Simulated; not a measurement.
Isolated molecules relaxed with PBE0-D4/def2-TZVP; ΔE leaves out vibrations. CCSD(T)/CBS adds triple-zeta CCSD(T) − MP2 to the extrapolated MP2 energy (def2 sets, frozen cores). Functionals use def2-TZVPP. One conformer a species, not always the lowest.

Consider the ligand exchange at the Al–N bond: `C[NH][AlH][SiH3]` + `O[SiH3]` → `[SiH3][O][AlH][SiH3]` + CH₃NH₂.

| level | ΔE (kJ/mol) |
| --- | --- |
| r2SCAN-D4 | -61.1 |
| B2PLYP | -65.4 |
| HF/def2-TZVPP | -81.0 |
| MP2/def2-TZVPP | -62.5 |
| SCS-MP2/def2-TZVPP | -65.8 |
| HF/def2-QZVPP | -82.4 |
| MP2/def2-QZVPP | -63.2 |
| MP2/CBS(def2) | -62.8 |

Problem. What does CCSD(T)/CBS give? (Estimate.)

Solution. Computed: -63.2 kJ/mol. The listed levels differ from it by 2.1, -2.2, -17.8, 0.7, -2.6, -19.2, 0.0, 0.4 kJ/mol.

Largest T1 diagnostic among the species: 0.013.

From PBE to PBE0 (25 % exact exchange), in def2-TZVPP and without D4, ΔE moves by −5.3 kJ/mol. In def2-TZVPP, CCSD(T) changes the Hartree–Fock value by +18.1 kJ/mol (the triples alone add +3.1 kJ/mol) and MP2 changes it by +18.5 kJ/mol.

CCSD(T)/CBS has its own doubt, a few kJ/mol and more with outer-core shells, so smaller differences from it don't rank the levels.

Wall-clock times of runs on species here (6 to 12 atoms): PBE0-D4/def2-TZVPP single point (4 runs), 1 to 3.6 s each; CCSD(T)/def2-TZVPP single point (4 runs), 5.5 to 68 s each. They ran on 2 to 4 threads of Arm Neoverse V2 or Intel Xeon Platinum 8375C (where recorded). Some hosts were shared with other jobs. The program was a development build.
